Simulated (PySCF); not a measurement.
GaH5OP2. Atoms are numbered in the order given.

```xyz
9

Ga     0.2256    -0.0912    -0.0710
O      1.8529    -0.5871    -0.6580
H      2.4417    -0.9759     0.0013
P     -0.3030    -0.2742     2.2095
H      0.2505    -1.5890     2.3195
H     -1.6241    -0.7468     1.9359
P     -1.0248     0.9748    -1.7280
H     -2.2505     0.3597    -1.3224
H     -0.7160    -0.0332    -2.6929
```
Charge 0, spin multiplicity 1.

Coordinates come from a B3LYP-D3(BJ)/def2-SVP optimisation. The structure was generated by enumeration; whether it is a known compound was not checked. The values are those of a single conformer.

These are B3LYP/def2-TZVP (PySCF) values and carry that method's errors.

ESP charges are fitted to the potential on shells at 1.4 to 2.0 van der Waals radii. Atomic charges (e):

| atom | Mulliken | IAO | ESP fit | Löwdin | meta-Löwdin |
|---|---|---|---|---|---|
| Ga1 | 0.43 | 0.63 | 0.58 | -0.16 | 0.57 |
| O2 | -0.55 | -0.75 | -0.70 | -0.22 | -0.71 |
| H3 | 0.30 | 0.35 | 0.38 | 0.16 | 0.33 |
| P4 | -0.21 | -0.11 | -0.24 | 0.05 | -0.15 |
| H5 | 0.05 | -0.01 | 0.04 | 0.02 | 0.02 |
| H6 | 0.06 | 0.00 | 0.04 | 0.03 | 0.02 |
| P7 | -0.21 | -0.09 | -0.21 | 0.06 | -0.13 |
| H8 | 0.05 | -0.01 | 0.03 | 0.02 | 0.01 |
| H9 | 0.07 | 0.00 | 0.07 | 0.03 | 0.03 |
